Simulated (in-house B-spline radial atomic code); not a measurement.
RPA and G0W0 for Ts5+, [Rn] 5f14 6d10 7s2, as one setting changes: the share of exact exchange in the PBE hybrid start. A dash marks a level of low quasi-particle weight. Computed with an all-electron radial atomic-structure program (B-spline basis): all electrons, scalar-relativistic (spin-free one-electron X2C), finite nucleus, each spin shell either full or empty, empty states to l = 9 with an (l + 1/2)⁻⁴ tail; G0W0 by contour deformation at full frequency.

The configuration is carried over from the isoelectronic series.

Without the two-electron picture change, the correlation of inner shells comes somewhat too large for so heavy an element.

```
share of exact exchange in the PBE hybrid start  mean-field level (eV)  G0W0 level (eV)  RPA correlation (Eh)
                                              0                 -71.54        7s -78.28                 -11.3
                                            0.1                      ?                ?                     ?
                                            0.2                 -72.70        7s -78.20               -11.176
                                            0.3                 -73.29        7s -78.17               -11.116
                                            0.4                 -73.87        7s -78.13               -11.057
                                            0.5                 -74.45        7s -78.09               -10.999
                                            0.6                 -75.02        7s -78.06               -10.943
                                            0.7                 -75.60        7s -78.02               -10.887
                                            0.8                      ?                ?                     ?
                                            0.9                 -76.75        7s -77.95               -10.779
                                              1                 -77.33        7s -77.92               -10.726
```

(1) What belongs in the row for 0.8?

(2) What belongs in the row for 0.1?

Results:

(1) mean-field level (eV): -76.18; G0W0 level (eV): 7s -77.99; RPA correlation (Eh): -10.832.

(2) mean-field level (eV): -72.12; G0W0 level (eV): 7s -78.24; RPA correlation (Eh): -11.237.

Cost: 8 timed runs behind this took 30 to 32 s of wall time each (median 31 s), on one thread (processor not recorded).
